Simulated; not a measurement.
Reaction (cleavage of the Si–B bond): `[F][Zn][BH][SiH3]` + `NC[SiH2]S` → `NC[SiH2]S[SiH3]` + `[BH2][Zn][F]`

Program: an electronic-structure code. Geometries: PBE0-D4/def2-TZVP. ΔE: electronic, gas phase. CBS: MP2 limit from def2 TZ/QZ plus the TZ coupled-cluster correction, frozen cores. Functionals use def2-TZVPP. B3LYP here is the variant with VWN-RPA as its local correlation; programs differ in this. Scalar relativity is left out up to krypton. Each species was taken in one conformer, which may not be the lowest.

Q: Is it downhill or uphill in electronic energy at CCSD(T)/CBS, and by how much? (Best estimate.)

A: the program gave: Downhill: ΔE = -70.8 kJ/mol.

Q: What do these levels give: PBE-D4, r2SCAN-D4, ωB97X-V, B2PLYP, B3LYP, HF/def2-TZVPP, SCS-MP2/def2-TZVPP, CCSD/def2-TZVPP, CCSD(T)/def2-TZVPP, MP2/def2-QZVPP, MP2/CBS(def2), CCSD/CBS(def2)? (An estimate is asked.)

A: The calculation gave: PBE-D4 -64.5, r2SCAN-D4 -69.3, ωB97X-V -69.3, B2PLYP -68.5, B3LYP -61.5, HF/def2-TZVPP -69.0, SCS-MP2/def2-TZVPP -76.0, CCSD/def2-TZVPP -66.2, CCSD(T)/def2-TZVPP -67.8, MP2/def2-QZVPP -81.2, MP2/CBS(def2) -82.4, CCSD/CBS(def2) -69.2 kJ/mol.

Largest T1 diagnostic among the species: 0.016.

From PBE to PBE0 (25 % exact exchange), in def2-TZVPP and without D4, ΔE moves by −4.1 kJ/mol. The D4 term adds −9.4 kJ/mol with B3LYP and −5.3 kJ/mol with PBE0; it sums over pairs of atoms, weighted by their polarisabilities, and B3LYP, whose exchange is more repulsive, gets the larger term.

Wall-clock times of runs on species here (5 to 14 atoms): PBE-D4/def2-TZVPP single point (4 runs), 1.5 to 3.9 s each on 2 to 4 threads, plus one NVIDIA H100 GPU for one of the runs; PBE0-D4/def2-TZVP vibrational analysis (2 runs), 37 s to 2.4 min each on 2 to 4 threads. They ran on various AMD EPYC and Arm Neoverse processors. The hosts and some GPUs were shared, so the times are rough. The program was a development build.
